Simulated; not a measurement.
All-electron atom: Am51+ in [Kr] 4d8. All-electron calculation, non-relativistic Kohn-Sham, LB94 model potential, spin-polarised, spherical densities, point nucleus; open shells are filled with parallel spins first (spin-orbit coupling, left out, can overturn this in heavy ions); relativity is left out, which matters for an element this heavy. Program: a radial shooting solver on a logarithmic mesh with Libxc functionals.

Normalised radial functions P(r) = r R(r), r in bohr:

r	5s down
0.0006843	0.0730
0.001005	0.1039
0.001475	0.1457
0.002165	0.1996
0.003179	0.2640
0.00463	0.3289
0.006798	0.3756
0.009981	0.3617
0.01465	0.2290
0.02151	-0.0618
0.03158	-0.4380
0.04637	-0.6047
0.06808	-0.1709
0.09995	0.6662
0.1467	0.6227
0.2154	-0.7584
0.3138	-0.8102
0.4606	1.2705
0.6763	1.4079
0.9929	0.2562
1.458	0.0064

5s down (empty): eigenvalue -1977.8 eV, 4 radial nodes at r = 0.0201, 0.0738, 0.177, 0.368 bohr, <r> = 0.544 bohr, 90 % of the charge inside 0.752 bohr.

Cost: the run behind this took 0.15 s of wall time on one thread (processor not recorded).
